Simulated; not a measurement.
Someone proposes this structure and relaxes it. HfCl3(OSiH3), multiplicity 1.

```xyz
9

Hf     0.3335     0.6370     1.2933
Cl     2.0986     1.7306     2.1971
Cl    -0.7753    -0.2312     3.0399
Cl    -1.0303     2.2054     0.3841
O      0.6437    -0.5844    -0.0774
Si    -0.1732    -0.8853    -1.4327
H     -1.4890    -1.3080    -1.0584
H      0.5803    -1.9351    -2.1004
H     -0.1883     0.3710    -2.2455
```
Charge 0, spin multiplicity 1.

Calculation: PBE0/def2-TZVP with def2 ECPs, unrestricted.

After 14 energy evaluations the energy has fallen by 13.8 kcal/mol and the bent Hf–O–Si unit has straightened to linear, and the centre is tetrahedral. No bond is made or broken: Hf1–Si6 (3.16 → 3.55 Å) is a contact across the oxygen that falls within the distance criterion only in the bent start. The end point (C3): very flat minimum (lowest mode 11 cm⁻¹; its symmetry is not resolved).

Final distances Hf1–Cl2 2.336 Å, Hf1–Cl3 2.336 Å, Hf1–Cl4 2.336 Å, Hf1–O5 1.901 Å; angles at Hf1 109, 109, 109, 110, 110, 110°.

No other multiplicity that converged ends lower. At the end point <S²> = 0.00. Spin–orbit coupling is left out, which matters for heavy atoms. Bonds are judged by distance (1.2 times the sum of covalent radii, 1.32 for bridging hydrogen, 1.5 where pieces are held stiffly; atoms across a flat four-ring of two O, N, S or halogen bridges, and doubly bridged s-block atoms, are not joined).
